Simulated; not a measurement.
Polarisability of the curium ion Cm6+, [Rn] 5f4, at imaginary frequency. Method: scalar-relativistic Kohn-Sham, LB94 model potential, spin-polarised, spherical densities, finite nucleus; open shells are filled with parallel spins first (spin-orbit coupling, left out, can overturn this in heavy ions); Fermi nuclear charge, rms radius 5.8153 fm; computed with a radial shooting solver on a logarithmic mesh with Libxc functionals. Response by self-consistent Sternheimer equations with the Hartree and adiabatic LDA kernel, the relativistic mass of each level held fixed and spin-orbit coupling left out.

w (hartree),alpha1(iw) (bohr^3)
0.00266,4.397
0.0143,4.397
0.0360,4.395
0.0697,4.388
0.118,4.372
0.186,4.336
0.280,4.261
0.413,4.115
0.605,3.847
0.892,3.388
1.35,2.697
2.12,1.844
3.59,1.027
6.94,0.4218
17.5,0.1004

Static values: alpha1 = 4.397 bohr^3 (0.6516 angstrom^3; uncoupled 7.923). C6 = 26.30, triple-dipole C9 = 82.04 atomic units. One-pole (London) frequency 4 C6 / (3 alpha1^2) = 1.814 hartree, against 3.332 for minus the highest occupied eigenvalue.

Timing: the run behind this took 2.3 s (wall time) on one thread (processor not recorded).
